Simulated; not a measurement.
Question: Coulomb parameter of the 4d shell of the ruthenium ion Ru3+ in the model configuration [Kr] 4d4 5s1, as a second difference U = [E(n + 0.5) + E(n - 0.5) - 2 E(n)] / (0.5)^2 with all orbitals relaxed. "Bare": the charge of the atom changes with n. "Screened": the 5s shell takes up the change at fixed total charge, which measures U(4d,4d) + U(5s,5s) - 2 U(4d,5s). Method: Dirac Kohn-Sham, LDA (Slater exchange, Perdew-Wang correlation), spin-unpolarised, spherical densities, point nucleus; open shells are shared between the two j in proportion to 2j + 1; computed with a radial shooting solver on a logarithmic mesh with Libxc functionals. Estimate both.

Answer: U(bare) = 14.255 eV, U(screened by 5s) = 1.996 eV.

Run times: 5 timed runs behind this took 0.11 s of wall time each, on one thread (processor not recorded).
